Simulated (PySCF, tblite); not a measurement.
Isomers of C7H15PSi, one GFN2-xTB conformer each. Single-point energies are computed at PBE0/pcSseg-1 (PySCF, gas phase, no added dispersion term), electronic only.

Problem. Rank them by PBE0/pcSseg-1 energy, lowest first (kJ/mol).
A. `[CH:1]#[C:2][CH2:3][C:4]([CH3:5])([CH3:6])[CH2:7][SiH2:8][PH2:9]` with C2–C3–C4–C5 -64°, C3–C4–C7–Si8 58°, C4–C7–Si8–P9 180°, C7–Si8–P9–H -77° and -170°
B. `[CH:1]#[C:2][P:3]([SiH2:4][CH3:5])[C:6]([CH3:7])([CH3:8])[CH3:9]` with C2–P3–Si4–C5 -76°
C. `[CH3:1][C:2]1=[CH:3][P:4]([SiH:5]([CH3:6])[CH3:7])[CH2:8][CH2:9]1` with C3–P4–Si5–C6 72°, C2–C3–P4–Si5 91°, C3–P4–C8–C9 19°, P4–C8–C9–C2 -23°, C1–C2–C9–C8 -164°
D. `[CH3:1][CH2:2][CH2:3][P:4]1[CH:5]=[C:6]([SiH3:7])[CH2:8][CH2:9]1` with C1–C2–C3–P4 178°, C2–C3–P4–C5 77°, C3–P4–C5–C6 90°, C5–C6–C8–C9 13°, C6–C8–C9–P4 -19°, C3–P4–C9–C8 -82°
E. `[CH2:1]=[CH:2][P:3]([SiH3:4])[CH:5]1[CH2:6][CH2:7][CH2:8][CH2:9]1` with C1–C2–P3–Si4 47°, C2–P3–C5–C6 -45°, P3–C5–C6–C7 133°, C5–C6–C7–C8 18°, C6–C7–C8–C9 -37°, C7–C8–C9–C5 42°
F. `[CH3:1][CH2:2][C:3]1=[CH:4][P:5]([CH2:6][SiH3:7])[CH2:8][CH2:9]1` with C1–C2–C3–C4 -108°, C4–P5–C6–Si7 -72°, C3–C4–P5–C6 -89°, C4–P5–C8–C9 -18°, P5–C8–C9–C3 21°, C2–C3–C9–C8 167°

Solution. C (0.0), F (87.4), D (100.3), E (129.0), B (193.6), A (226.4).

As drawn, the lowest has a C=C bond outside aromatic rings, which the highest lacks; the highest has a C≡C bond and a quaternary carbon, which the lowest lacks. GFN2-xTB itself gives, in the same order: 11.1, 0.0, 7.6, 11.3, 145.3, 125.4. GFN2-xTB puts CCC1=CP(C[SiH3])CC1 lowest instead; measured from each level's own lowest isomer, the values differ by up to 117.7 kJ/mol (C=CP([SiH3])C1CCCC1: 11.3 against 129.0).

Problem. Which frontier levels, dipoles and rotational constants go with these structures?

Solution. 
| SMILES | HOMO (eV, PBE0/pcSseg-1) | LUMO (eV) | dipole (D) | A, B, C (MHz) |
| --- | --- | --- | --- | --- |
| CC1=CP([SiH](C)C)CC1 | -5.97 | 0.02 | 1.54 | 1908, 746.6, 650.8 |
| CCC1=CP(C[SiH3])CC1 | -6.32 | -0.10 | 2.23 | 1596, 748.2, 592.3 |
| CCCP1C=C([SiH3])CC1 | -6.44 | -0.51 | 1.28 | 1697, 639.0, 533.4 |
| C=CP([SiH3])C1CCCC1 | -6.26 | -0.31 | 1.55 | 1808, 752.5, 678.7 |
| C#CP([SiH2]C)C(C)(C)C | -6.57 | -0.23 | 0.98 | 1544, 888.9, 693.7 |
| C#CCC(C)(C)C[SiH2]P | -7.32 | 0.42 | 1.69 | 1547, 649.6, 543.0 |

Problem. What happens when harmonic zero-point energies from GFN2-xTB frequencies are added?

Solution. 
```
               SMILES  ZPE (kJ/mol)  electronic (kJ/mol)  with ZPE (kJ/mol)
 CC1=CP([SiH](C)C)CC1         518.7                  0.0                0.0
  CCC1=CP(C[SiH3])CC1         510.2                 87.4               78.9
  CCCP1C=C([SiH3])CC1         511.1                100.3               92.7
  C=CP([SiH3])C1CCCC1         514.4                129.0              124.7
C#CP([SiH2]C)C(C)(C)C         506.7                193.6              181.6
  C#CCC(C)(C)C[SiH2]P         501.3                226.4              209.0
```

The zero-point energies span 17.4 kJ/mol. The order is unchanged.

Problem. As an exercise, what shares would exp(−E/RT) give at 2000 K from these electronic energies alone (no entropy, no degeneracies)?

Solution. RT = 16.629 kJ/mol: CC1=CP([SiH](C)C)CC1 99.2 %, CCC1=CP(C[SiH3])CC1 0.5 %, CCCP1C=C([SiH3])CC1 0.2 %, C=CP([SiH3])C1CCCC1 under 0.1 %, C#CP([SiH2]C)C(C)(C)C under 0.1 %, C#CCC(C)(C)C[SiH2]P under 0.1 %.

Wall times with 24 atoms in the input, where recorded: PBE0/pcSseg-1 NMR shielding in PySCF (6 runs), 59 s to 2.7 min each. They ran on one thread of various Arm Neoverse processors (where recorded). Each time covers all that its run computed. Some hosts were shared with other jobs, which can slow a run.
